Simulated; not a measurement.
Reaction (formal exchange of groups at the Sn–C bond): `[CH3][Sn]([CH3])([Cl])[C]#N` + CH₄ → `[CH3][Sn]([CH3])([CH3])[Cl]` + `C#N`

Computed with an electronic-structure code on PBE0-D4/def2-TZVP structures; ΔE is electronic, products minus reactants. CBS: MP2 limit from def2 TZ/QZ plus the TZ coupled-cluster correction, frozen cores. This one scheme is used for every species. Functionals use def2-TZVPP. B3LYP here is the variant with VWN-RPA as its local correlation; programs differ in this. HSE06 is defined as in plane-wave codes. def2 core potentials past Kr. For Sn outer-core shells are correlated without core-valence functions, which leaves a few kJ/mol of doubt a bond.

`[CH3][Sn]([CH3])([Cl])[C]#N`:

```xyz
12

C     1.580    1.164    0.040
Sn   -0.293    0.219   -0.258
C    -1.121   -1.025    1.244
Cl   -1.854    1.877   -0.748
C    -0.161   -0.924   -2.042
N    -0.048   -1.581   -2.982
H     1.530    1.805    0.919
H     1.810    1.767   -0.838
H     2.355    0.410    0.178
H    -2.087   -1.392    0.898
H    -1.255   -0.451    2.159
H    -0.456   -1.868    1.431
```

CH₄:

```xyz
5

C     0.000    0.000    0.000
H     0.630    0.854    0.248
H    -0.001   -0.150   -1.079
H    -1.017    0.189    0.341
H     0.388   -0.892    0.490
```

`[CH3][Sn]([CH3])([CH3])[Cl]`:

```xyz
14

C     0.393    1.543    1.322
Sn   -0.249    0.182   -0.190
C     1.272   -0.303   -1.604
C    -1.277   -1.523    0.577
Cl   -1.872    1.367   -1.424
H    -0.457    1.830    1.940
H     1.153    1.078    1.952
H     0.811    2.435    0.856
H     0.848   -0.912   -2.402
H     2.076   -0.859   -1.119
H     1.677    0.613   -2.033
H    -0.597   -2.143    1.163
H    -1.675   -2.111   -0.250
H    -2.102   -1.197    1.211
```

`C#N`:

Cartesian coordinates in Å:
```
C 0.018 0.001 -0.019
N -0.765 -0.051 0.816
H 0.747 0.050 -0.798
```

(1) Is it downhill or uphill in electronic energy at CCSD(T)/CBS, and by how much? (An estimate is asked.)

(2) What do these levels give: B3LYP-D4, B3LYP, HSE06, BHLYP, CAM-B3LYP, MP2/def2-TZVPP? (Best estimate.)

Largest T1 diagnostic among the species: 0.014.

Results:

(1) Computed: Uphill: ΔE = +45.5 kJ/mol.

(2) The program gave: B3LYP-D4 49.3, B3LYP 51.0, HSE06 48.0, BHLYP 53.1, CAM-B3LYP 50.7, MP2/def2-TZVPP 48.5 kJ/mol.

At CCSD(T), def2-SVP lies +8.6 kJ/mol from the extrapolated value and def2-TZVPP +3.6 kJ/mol. In def2-TZVPP, CCSD(T) changes the Hartree–Fock value by −10.1 kJ/mol (the triples alone add +0.2 kJ/mol) and MP2 changes it by −10.6 kJ/mol. Leaving LDA and LC-ωPBE aside and taking each functional with its dispersion term where it has one, the values, not all of them listed here, spread over 8.4 kJ/mol, from PBE-D4 to B97M-V. LDA lies −6.0 kJ/mol from PBE without D4.

Wall-clock times of runs on species here (3 to 14 atoms): PBE-D4/def2-TZVPP single point (4 runs), 0.3 to 11 s each on 2 threads, plus one NVIDIA H100 GPU for 2 of the runs; CCSD(T)/def2-SVP single point (4 runs), 0.2 to 15 s each on 2 threads, plus one NVIDIA H100 GPU for 2 of the runs; B3LYP-D4/def2-TZVPP single point (4 runs), 0.35 to 12 s each on 2 threads, plus one NVIDIA H100 GPU for 2 of the runs; CCSD(T)/def2-TZVPP single point (4 runs), 0.55 to 15 s each on 2 threads, plus one NVIDIA H100 GPU for 2 of the runs; PBE0-D4/def2-TZVP relaxation (4 runs), 0.85 to 26 s each on 2 threads, plus one NVIDIA H100 GPU for 2 of the runs; PBE0-D4/def2-TZVP vibrational analysis (4 runs), 1.7 s to 2.7 min each on 2 threads, plus one NVIDIA H100 GPU for 2 of the runs. The processor was AMD EPYC 7R13 (where recorded). Some hosts and some GPUs were shared, and the program was a development build.
